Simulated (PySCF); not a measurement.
PySCF job for BFH4O2Si, SMILES OB(F)O[SiH3], PBE/def2-TZVP. Geometry: B3LYP-D3(BJ)/def2-SVP. This is a generated structure with no PubChem entry under its InChIKey; it may be hypothetical. The values are those of a single conformer.

```python
import numpy as np
from pyscf import gto, scf, dft, lo
from pyscf.data import radii
from pyscf.prop.polarizability import rks as pol

mol = gto.M(
    atom='''
    B    -0.04822972   -0.96302548   -0.00000000
    F    -0.81782175   -2.05739972    0.00000000
    O     1.30586795   -1.08450917   -0.00000000
    H     1.60805200   -2.00108683    0.00000000
    O    -0.63824072    0.25180646    0.00000000
    Si    0.00866554    1.80195205   -0.00000000
    H     0.83673982    2.01344400   -1.21887094
    H     0.83673982    2.01344400    1.21887095
    H    -1.14232256    2.74021679    0.00000000
    ''',
    basis='def2-TZVP',
    charge=0,
    spin=0,
    symmetry=True,
    max_memory=1600,
    verbose=4,
)
mf = dft.RKS(mol, xc='pbe').density_fit(auxbasis='def2-universal-jkfit')
mf.grids.level = 3
mf.conv_tol = 1e-10
mf.max_cycle = 100
mf.kernel()
mf.analyze()

# [left out here: the lines that compute and print the populations, bond orders and multipoles]
```

Program output:

```
[...]
MO #111 (A" #36), energy= 2.21415597887075 occ= 0
MO #112 (A' #76), energy= 2.21501078703144 occ= 0
MO #113 (A' #77), energy= 2.24462233194259 occ= 0
MO #114 (A" #37), energy= 2.26046479353736 occ= 0
MO #115 (A' #78), energy= 2.31165410800693 occ= 0
MO #116 (A" #38), energy= 2.36003152761569 occ= 0
MO #117 (A' #79), energy= 2.36691468506423 occ= 0
MO #118 (A' #80), energy= 2.39829480682562 occ= 0
MO #119 (A" #39), energy= 2.44057475404923 occ= 0
MO #120 (A' #81), energy= 2.5227465985874 occ= 0
MO #121 (A' #82), energy= 2.58047039635643 occ= 0
MO #122 (A' #83), energy= 2.6339533296582 occ= 0
MO #123 (A" #40), energy= 2.65833128608046 occ= 0
MO #124 (A' #84), energy= 2.72082640578445 occ= 0
MO #125 (A' #85), energy= 2.73097700519445 occ= 0
MO #126 (A" #41), energy= 2.76352982927674 occ= 0
MO #127 (A' #86), energy= 2.77371995864983 occ= 0
MO #128 (A' #87), energy= 2.8022512521097 occ= 0
MO #129 (A' #88), energy= 2.84433366170633 occ= 0
MO #130 (A" #42), energy= 2.87187342607671 occ= 0
MO #131 (A" #43), energy= 2.91323400512205 occ= 0
MO #132 (A' #89), energy= 3.02060307846706 occ= 0
MO #133 (A' #90), energy= 3.15419862336469 occ= 0
MO #134 (A' #91), energy= 3.26850215460021 occ= 0
MO #135 (A" #44), energy= 3.37613730545208 occ= 0
MO #136 (A' #92), energy= 3.46105997078428 occ= 0
MO #137 (A' #93), energy= 3.61800050941847 occ= 0
MO #138 (A' #94), energy= 3.82312511099964 occ= 0
MO #139 (A' #95), energy= 3.84229284865344 occ= 0
MO #140 (A' #96), energy= 4.01763783536398 occ= 0
MO #141 (A' #97), energy= 4.16996087429894 occ= 0
MO #142 (A" #45), energy= 5.01968762204127 occ= 0
MO #143 (A' #98), energy= 5.04260952082585 occ= 0
MO #144 (A" #46), energy= 5.08019863196112 occ= 0
MO #145 (A" #47), energy= 5.1571652836994 occ= 0
MO #146 (A' #99), energy= 5.17422173719107 occ= 0
MO #147 (A' #100), energy= 5.27268967821508 occ= 0
MO #148 (A" #48), energy= 5.31673388153906 occ= 0
MO #149 (A' #101), energy= 5.43501880919716 occ= 0
MO #150 (A" #49), energy= 5.45639924756037 occ= 0
MO #151 (A' #102), energy= 5.5185338966967 occ= 0
MO #152 (A" #50), energy= 5.54417468022682 occ= 0
MO #153 (A' #103), energy= 5.73437350927862 occ= 0
MO #154 (A" #51), energy= 6.02077420277649 occ= 0
MO #155 (A' #104), energy= 6.05887071034819 occ= 0
MO #156 (A' #105), energy= 6.07534731488674 occ= 0
MO #157 (A' #106), energy= 6.13334845741937 occ= 0
MO #158 (A" #52), energy= 6.2385403558968 occ= 0
MO #159 (A' #107), energy= 6.37590301082697 occ= 0
MO #160 (A" #53), energy= 6.39054865429353 occ= 0
MO #161 (A' #108), energy= 6.50864879915171 occ= 0
MO #162 (A" #54), energy= 6.51012229373002 occ= 0
MO #163 (A' #109), energy= 6.55360194516459 occ= 0
MO #164 (A" #55), energy= 6.60818073166869 occ= 0
MO #165 (A' #110), energy= 6.69261955195005 occ= 0
MO #166 (A" #56), energy= 6.75683866391368 occ= 0
MO #167 (A' #111), energy= 6.76726726666729 occ= 0
MO #168 (A' #112), energy= 6.85030698614395 occ= 0
MO #169 (A' #113), energy= 6.8639000832735 occ= 0
MO #170 (A" #57), energy= 6.91825334972983 occ= 0
MO #171 (A' #114), energy= 6.97284914100138 occ= 0
MO #172 (A" #58), energy= 6.99919745389831 occ= 0
MO #173 (A' #115), energy= 7.03892224034249 occ= 0
MO #174 (A' #116), energy= 7.20178254224299 occ= 0
MO #175 (A' #117), energy= 7.49669526853351 occ= 0
MO #176 (A" #59), energy= 8.22197341885273 occ= 0
MO #177 (A' #118), energy= 8.29745934130504 occ= 0
MO #178 (A" #60), energy= 8.60777904737409 occ= 0
MO #179 (A' #119), energy= 8.74377799390375 occ= 0
MO #180 (A' #120), energy= 8.9640452787607 occ= 0
MO #181 (A' #121), energy= 10.947208978461 occ= 0
MO #182 (A' #122), energy= 15.9820852359229 occ= 0
MO #183 (A' #123), energy= 43.0288738144355 occ= 0
MO #184 (A' #124), energy= 43.2932507748798 occ= 0
MO #185 (A' #125), energy= 56.6866114512199 occ= 0
 ** Mulliken pop on meta-lowdin orthogonal AOs  **
 ** Mulliken pop  **
pop of  0 B 1s            1.99951
pop of  0 B 2s            0.56929
pop of  0 B 3s            0.00882
pop of  0 B 4s            0.00076
pop of  0 B 5s            0.00158
pop of  0 B 2px           0.61147
pop of  0 B 2py           0.59427
pop of  0 B 2pz           0.53515
pop of  0 B 3px           0.02203
pop of  0 B 3py           0.01702
pop of  0 B 3pz           0.00500
pop of  0 B 4px           0.00287
pop of  0 B 4py           0.00275
pop of  0 B 4pz           0.00047
pop of  0 B 3dxy          0.00297
pop of  0 B 3dyz          0.00508
pop of  0 B 3dz^2         0.00120
pop of  0 B 3dxz          0.00465
pop of  0 B 3dx2-y2       0.00391
pop of  0 B 4dxy          0.00117
pop of  0 B 4dyz          0.00020
pop of  0 B 4dz^2         0.00024
pop of  0 B 4dxz          0.00020
pop of  0 B 4dx2-y2       0.00084
pop of  0 B 4f-3          0.00052
pop of  0 B 4f-2          0.00010
pop of  0 B 4f-1          0.00099
pop of  0 B 4f+0          0.00071
pop of  0 B 4f+1          0.00073
pop of  0 B 4f+2          0.00003
pop of  0 B 4f+3          0.00042
pop of  1 F 1s            1.99995
pop of  1 F 2s            1.77643
pop of  1 F 3s            0.00324
pop of  1 F 4s            0.00091
pop of  1 F 5s            0.00003
pop of  1 F 2px           1.85711
pop of  1 F 2py           1.79267
pop of  1 F 2pz           1.85485
pop of  1 F 3px           0.00198
pop of  1 F 3py           0.00134
pop of  1 F 3pz           0.00140
pop of  1 F 4px           0.00019
pop of  1 F 4py           0.00034
pop of  1 F 4pz           0.00014
pop of  1 F 3dxy          0.00346
pop of  1 F 3dyz          0.00096
pop of  1 F 3dz^2         0.00117
pop of  1 F 3dxz          0.00058
pop of  1 F 3dx2-y2       0.00158
pop of  1 F 4dxy          0.00058
pop of  1 F 4dyz          0.00010
pop of  1 F 4dz^2         0.00020
pop of  1 F 4dxz          0.00006
pop of  1 F 4dx2-y2       0.00019
pop of  1 F 4f-3          0.00006
pop of  1 F 4f-2          0.00004
pop of  1 F 4f-1          0.00006
pop of  1 F 4f+0          0.00002
pop of  1 F 4f+1          0.00003
pop of  1 F 4f+2          0.00001
pop of  1 F 4f+3          0.00019
pop of  2 O 1s            1.99993
pop of  2 O 2s            1.57206
pop of  2 O 3s            0.00327
pop of  2 O 4s            0.00115
pop of  2 O 5s            0.00005
pop of  2 O 2px           1.60216
pop of  2 O 2py           1.53428
pop of  2 O 2pz           1.77597
pop of  2 O 3px           0.00409
pop of  2 O 3py           0.00364
pop of  2 O 3pz           0.00249
pop of  2 O 4px           0.00030
pop of  2 O 4py           0.00045
pop of  2 O 4pz           0.00018
pop of  2 O 3dxy          0.00145
pop of  2 O 3dyz          0.00104
pop of  2 O 3dz^2         0.00307
pop of  2 O 3dxz          0.00117
pop of  2 O 3dx2-y2       0.00443
pop of  2 O 4dxy          0.00012
pop of  2 O 4dyz          0.00007
pop of  2 O 4dz^2         0.00037
pop of  2 O 4dxz          0.00008
pop of  2 O 4dx2-y2       0.00026
pop of  2 O 4f-3          0.00015
pop of  2 O 4f-2          0.00004
pop of  2 O 4f-1          0.00025
pop of  2 O 4f+0          0.00015
pop of  2 O 4f+1          0.00021
pop of  2 O 4f+2          0.00001
pop of  2 O 4f+3          0.00054
pop of  3 H 1s            0.62309
pop of  3 H 2s            0.00765
pop of  3 H 3s            0.00640
pop of  3 H 2px           0.00094
pop of  3 H 2py           0.00087
pop of  3 H 2pz           0.00150
pop of  4 O 1s            1.99993
pop of  4 O 2s            1.55298
pop of  4 O 3s            0.00200
pop of  4 O 4s            0.00085
pop of  4 O 5s            0.00008
pop of  4 O 2px           1.77585
pop of  4 O 2py           1.48901
pop of  4 O 2pz           1.73526
pop of  4 O 3px           0.00384
pop of  4 O 3py           0.00206
pop of  4 O 3pz           0.00309
pop of  4 O 4px           0.00070
pop of  4 O 4py           0.00104
pop of  4 O 4pz           0.00044
pop of  4 O 3dxy          0.00315
pop of  4 O 3dyz          0.00001
pop of  4 O 3dz^2         0.00201
pop of  4 O 3dxz          0.00165
pop of  4 O 3dx2-y2       0.00176
pop of  4 O 4dxy          0.00038
pop of  4 O 4dyz          0.00008
pop of  4 O 4dz^2         0.00033
pop of  4 O 4dxz          0.00018
pop of  4 O 4dx2-y2       0.00017
pop of  4 O 4f-3          0.00025
pop of  4 O 4f-2          0.00000
pop of  4 O 4f-1          0.00031
pop of  4 O 4f+0          0.00018
pop of  4 O 4f+1          0.00008
pop of  4 O 4f+2          0.00015
pop of  4 O 4f+3          0.00054
pop of  5 Si 1s           1.99998
pop of  5 Si 2s           1.99955
pop of  5 Si 3s           1.05274
pop of  5 Si 4s           0.00515
pop of  5 Si 5s           0.00033
pop of  5 Si 2px          1.99979
pop of  5 Si 2py          1.99978
pop of  5 Si 2pz          1.99979
pop of  5 Si 3px          0.79495
pop of  5 Si 3py          0.50742
pop of  5 Si 3pz          0.85415
pop of  5 Si 4px          0.01139
pop of  5 Si 4py          0.00899
pop of  5 Si 4pz          0.01081
pop of  5 Si 5px          0.00092
pop of  5 Si 5py          0.00154
pop of  5 Si 5pz          0.00052
pop of  5 Si 6px          0.00009
pop of  5 Si 6py          0.00016
pop of  5 Si 6pz          0.00008
pop of  5 Si 3dxy         0.01066
pop of  5 Si 3dyz         0.00893
pop of  5 Si 3dz^2        0.00509
pop of  5 Si 3dxz         0.00821
pop of  5 Si 3dx2-y2      0.00705
pop of  5 Si 4dxy         0.00282
pop of  5 Si 4dyz         0.00083
pop of  5 Si 4dz^2        0.00177
pop of  5 Si 4dxz         0.00223
pop of  5 Si 4dx2-y2      0.00128
pop of  5 Si 4f-3         0.00057
pop of  5 Si 4f-2         0.00015
pop of  5 Si 4f-1         0.00025
pop of  5 Si 4f+0         0.00006
pop of  5 Si 4f+1         0.00107
pop of  5 Si 4f+2         0.00007
pop of  5 Si 4f+3         0.00042
pop of  6 H 1s            1.08491
pop of  6 H 2s            0.00376
pop of  6 H 3s            0.00087
pop of  6 H 2px           0.00121
pop of  6 H 2py           0.00019
pop of  6 H 2pz           0.00275
pop of  7 H 1s            1.08491
pop of  7 H 2s            0.00376
pop of  7 H 3s            0.00087
pop of  7 H 2px           0.00121
pop of  7 H 2py           0.00019
pop of  7 H 2pz           0.00275
pop of  8 H 1s            1.07746
pop of  8 H 2s            0.00376
pop of  8 H 3s            0.00065
pop of  8 H 2px           0.00257
pop of  8 H 2py           0.00147
pop of  8 H 2pz           0.00002
 [note: PySCF takes these on meta-Lowdin orbitals]
 ** Mulliken atomic charges  **
charge of    0B =      0.60505
charge of    1F =     -0.29990
charge of    2O =     -0.51343
charge of    3H =      0.35955
charge of    4O =     -0.57837
charge of    5Si =      0.70040
charge of    6H =     -0.09369
charge of    7H =     -0.09369
charge of    8H =     -0.08591
Dipole moment(X, Y, Z, Debye):  1.27446, -0.14868,  0.00000
Mulliken charges [ 0.3626 -0.2217 -0.38    0.3236 -0.2861  0.2804 -0.0278 -0.0278 -0.0231] spin [0. 0. 0. 0. 0. 0. 0. 0. 0.]
lowdin charges [-1.1603  0.3276  0.2102  0.215   0.2818  0.2294 -0.0339 -0.0339 -0.0358] spin [0. 0. 0. 0. 0. 0. 0. 0. 0.]
meta_lowdin charges [ 0.605  -0.2999 -0.5134  0.3596 -0.5784  0.7004 -0.0937 -0.0937 -0.0859] spin [0. 0. 0. 0. 0. 0. 0. 0. 0.]
IAO charges [ 0.6739 -0.3277 -0.5548  0.3791 -0.6291  0.829  -0.1262 -0.1262 -0.118 ] spin [0. 0. 0. 0. 0. 0. 0. 0. 0.]
bond order B1-F2: Mayer 1.205, Wiberg (Lowdin) 2.061
bond order B1-O3: Mayer 1.352, Wiberg (Lowdin) 2.011
bond order B1-H4: Mayer 0.028, Wiberg (Lowdin) 0.149
bond order O3-H4: Mayer 0.873, Wiberg (Lowdin) 0.942
bond order B1-O5: Mayer 1.281, Wiberg (Lowdin) 1.897
bond order O3-O5: Mayer 0.003, Wiberg (Lowdin) 0.101
bond order B1-Si6: Mayer 0.066, Wiberg (Lowdin) 0.276
bond order O5-Si6: Mayer 1.108, Wiberg (Lowdin) 1.406
bond order Si6-H7: Mayer 0.936, Wiberg (Lowdin) 0.958
bond order Si6-H8: Mayer 0.936, Wiberg (Lowdin) 0.958
bond order Si6-H9: Mayer 0.946, Wiberg (Lowdin) 0.966
dipole / D [ 1.2745 -0.1487  0.    ] traceless quadrupole (Buckingham) / D A [[-3.5296 -6.4027  0.    ]
 [-6.4027  4.05    0.    ]
 [ 0.      0.     -0.5205]]
ESP charges [ 0.7543 -0.3256 -0.651   0.42   -0.383   0.3352 -0.0508 -0.0508 -0.0483]
Isotropic polarizability 47.114352967
Polarizability anisotropy 12.3488542902
 [note: PySCF takes this from the diagonal elements only (xx 46.26, yy 54.63, zz 40.45 bohr^3); xy is -2.22 bohr^3 in this frame, so the rotation-invariant anisotropy is somewhat larger]
```

The calculation finished and met its thresholds.

Cost: roughly 90 core-seconds.
